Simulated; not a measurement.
Program: an electronic-structure code. Geometries: PBE0-D4/def2-TZVP. ΔE: electronic, gas phase. CCSD(T)/CBS adds triple-zeta CCSD(T) − MP2 to the extrapolated MP2 energy (def2 sets, frozen cores). Functionals use def2-TZVPP. One conformer a species, not always the lowest.

Consider the redistribution: `FBO[SiH2][SiH3]` + `CB[SiH2]N` → `CBBF` + `N[SiH2]O[SiH2][SiH3]`.

```json
{"species": "`FBO[SiH2][SiH3]`", "PBE0-D4 energy (Eh)": "-782.29895"}
{"species": "`CB[SiH2]N`", "PBE0-D4 energy (Eh)": "-411.79990"}
{"species": "`CBBF`", "PBE0-D4 energy (Eh)": "-190.52930"}
{"species": "`N[SiH2]O[SiH2][SiH3]`", "PBE0-D4 energy (Eh)": "-1003.55864"}
```

Q: Work out ΔE.

A: ΔE = (-190.52930) + (-1003.55864) − (-782.29895) − (-411.79990) = 0.01091 Eh = +6.8 kcal/mol. CCSD(T)/CBS gives +5.6 kcal/mol.

Largest T1 diagnostic among the species: 0.013.

In def2-TZVPP, CCSD(T) changes the Hartree–Fock value by +1.6 kcal/mol (the triples alone add +0.3 kcal/mol) and MP2 changes it by +0.8 kcal/mol. The D4 term adds −1.1 kcal/mol with B3LYP and −0.7 kcal/mol with PBE0; it sums over pairs of atoms, weighted by their polarisabilities, and B3LYP, whose exchange is more repulsive, gets the larger term.

B3LYP here is the variant with VWN-RPA as its local correlation; programs differ in this.

Wall times of runs on species here (9 to 14 atoms): PBE0-D4/def2-TZVPP single point (4 runs), 1.8 to 4.1 s each on 2 to 4 threads, plus one NVIDIA H100 GPU for one of the runs; PBE0-D4/def2-TZVP vibrational analysis (2 runs), 72 s to 3.1 min each on 2 threads. They ran on various AMD EPYC and Arm Neoverse processors. The hosts and some GPUs were shared, and the program was a development build.
